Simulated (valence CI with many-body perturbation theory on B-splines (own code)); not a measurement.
Results of a calculation; reference values are marked as such.
**Sensitivity of CI+MBPT for Ti¹⁵⁺**

Method: configuration interaction combined with many-body perturbation theory (CI+MBPT): five valence electrons over a frozen Dirac-Fock core [He], a basis of 6 s, 6 p, 5 d, 3 f, 1 g functions for each j, with the one-electron correlation potential Σ1 (screened to all orders), the two-electron term Σ2, the three-electron term Σ3, Breit, model QED; selected single and double excitations, second order for the rest, scaled by the run's own slope (own B-spline code, finite nucleus).

No measured levels were compared; by estimate levels of excited configurations hold to 0.05 to 0.15 % of their energy, terms of the ground configuration to about 0.5 %. Among the levels kept, up to 2400 cm⁻¹ of a level comes from second order outside the variational space, and about a tenth of that is noise between levels of different J, which matters for small intervals.

The reference run has the lowest level 2s2.2p3 4S°_3/2 and an ionisation energy of 1041.86 eV. Its largest variational space holds 12423 state functions.

Changed runs:
A. QED terms on → off
B. scale of Σ1 1 → 0.8; lowest core n in screening and Σ2 1 → 1
C. highest l in the core sums 6 → 4; Breit term on → off
D. scale of Σ1 1 → 0 (bad on purpose)

Excitation energies of the reference run in cm⁻¹, and shifts in cm⁻¹:

| Level | Reference | A | B | C | D |
| --- | --- | --- | --- | --- | --- |
| 2s2.2p3 2D°_3/2 | 116607 | +31 | -1.5 | -920 | -7.7 |
| 2s2.2p3 2D°_5/2 | 131239 | -38 | -10 | +1563 | -52 |
| 2s2.2p3 2P°_1/2 | 198389 | +15 | -6.5 | -176 | -32 |
| 2s2.2p3 2P°_3/2 | 219916 | -83 | -19 | +1389 | -96 |
| 2s.2p4 4P_5/2 | 589390 | +1793 | +235 | -349 | +1174 |
| 2s.2p4 4P_3/2 | 620783 | +1714 | +224 | -280 | +1118 |
| 2s.2p4 4P_1/2 | 634013 | +1690 | +220 | +50 | +1101 |
| 2s.2p4 2D_3/2 | 814034 | +1767 | +224 | -364 | +1120 |
| 2s.2p4 2D_5/2 | 818141 | +1743 | +221 | +621 | +1104 |
| 2s.2p4 2S_1/2 | 941135 | +1784 | +221 | -1685 | +1106 |
| 2s.2p4 2P_3/2 | 977833 | +1810 | +228 | -201 | +1138 |
| 2s.2p4 2P_1/2 | 1021770 | +1686 | +210 | +663 | +1049 |
| Ionisation energy (eV) | 1041.86 | -0.0037 | -0.05 | +0.15 | -0.25 |

Time and hardware: 5 timed runs behind this needed 26 to 27 s of wall time each (median 26 s), on one thread of Arm Neoverse V1. The hosts were shared with other jobs.
